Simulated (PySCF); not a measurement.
Two species compared at the same levels of theory.

First species: 2-isopropylpyridine, C8H11N.
SMILES: `CC(C)c1ccccn1`

Second species: C₃H₅F₂N.
Cartesian coordinates in Å at the PBE0-D3(BJ)/def2-SVP level; atoms count from 1:
```
atom  x, y, z in Å
F1    -1.816   -0.937    1.008
C2    -1.359   -0.111    0.040
F3    -2.077   -0.361   -1.077
C4     0.092   -0.372   -0.215
C5     1.140    0.314    0.566
N6     0.826    0.738   -0.785
H7    -1.535    0.936    0.344
H8     0.289   -1.394   -0.564
H9     0.865    1.020    1.358
H10    2.063   -0.243    0.760
H11    1.519    0.414   -1.456
```

Levels: PBE0/def2-SVPD for dipole moment, HOMO energy, LUMO energy, HOMO–LUMO gap, static isotropic polarisability and electronic spatial extent ⟨r²⟩ about the centre of nuclear charge; TDDFT PBE0/def2-SVPD for lowest singlet excitation; TDA PBE0/def2-SVPD for lowest triplet excitation (Tamm–Dancoff); ΔSCF PBE0/def2-SVPD for vertical ionisation energy; PBE0-D3(BJ)/def2-SVP for rotational constant A and rotational constant C. Geometries: PBE0-D3(BJ)/def2-SVP. Each species is one conformer at its optimised geometry, gas phase, non-relativistic unless stated. Electronic properties by PySCF.

Dipoles, sizes and rotational constants follow the conformer. The torsions of the flexible species, by atom-mapped SMILES:
- `[CH3:1][CH:2]([CH3:3])[c:4]1[cH:5][cH:6][cH:7][cH:8][n:9]1`: C1–C2–C4–C5 118°
- `[F:1][CH:2]([F:3])[C@@H:4]1[CH2:5][NH:6]1`: F1–C2–C4–C5 -88°

Values for the first species:

| Quantity | Value |
| --- | --- |
| Dipole moment | 1.80 D |
| HOMO energy | -7.29 eV |
| LUMO energy | -0.80 eV |
| HOMO–LUMO gap | 6.49 eV |
| Lowest singlet excitation | 4.81 eV |
| Lowest triplet excitation (Tamm–Dancoff) | 4.15 eV |
| Static isotropic polarisability | 100.0 au |
| Vertical ionisation energy | 9.11 eV |
| Electronic spatial extent ⟨r²⟩ about the centre of nuclear charge | 1263 bohr² |
| Rotational constant A | 3.426 GHz |
| Rotational constant C | 1.043 GHz |

(1) Estimate the same properties for the second species, and the change in each.

## Answers

(1) 
| property | first | second | second less first |
| --- | --- | --- | --- |
| dipole moment | 1.80 D | 2.76 D | +0.96 D |
| HOMO energy | -7.29 eV | -7.89 eV | -0.60 eV |
| LUMO energy | -0.80 eV | 0.58 eV | +1.38 eV |
| HOMO–LUMO gap | 6.49 eV | 8.47 eV | +1.98 eV |
| lowest singlet excitation | 4.81 eV | 7.03 eV | +2.22 eV |
| lowest triplet excitation (Tamm–Dancoff) | 4.15 eV | 6.75 eV | +2.60 eV |
| static isotropic polarisability | 100.0 au | 44.8 au | -55.2 au |
| vertical ionisation energy | 9.11 eV | 10.24 eV | +1.13 eV |
| electronic spatial extent ⟨r²⟩ about the centre of nuclear charge | 1263 bohr² | 561 bohr² | -702 bohr² |
| rotational constant A | 3.426 GHz | 6.903 GHz | +3.477 GHz |
| rotational constant C | 1.043 GHz | 2.086 GHz | +1.043 GHz |

On the first: No computed singlet falls in the visible range (750 to 380 nm, 1.65 to 3.26 eV); S1 lies 1.55 eV above its blue end.

On the second: No computed singlet falls in the visible range (750 to 380 nm, 1.65 to 3.26 eV); S1 lies 3.77 eV above its blue end. The ΔSCF ionisation energy exceeds −ε(HOMO) by 2.35 eV with PBE0.

Wall time of the runs with 11 to 20 atoms in the input: PBE0-D3(BJ)/def2-SVP geometry optimisation (2 runs), 29 to 69 s each; TDDFT PBE0/def2-SVPD (2 runs), 30 s to 5.7 min each. They ran on one thread (processor not recorded). The times give a sense of scale, and aren't a controlled comparison.
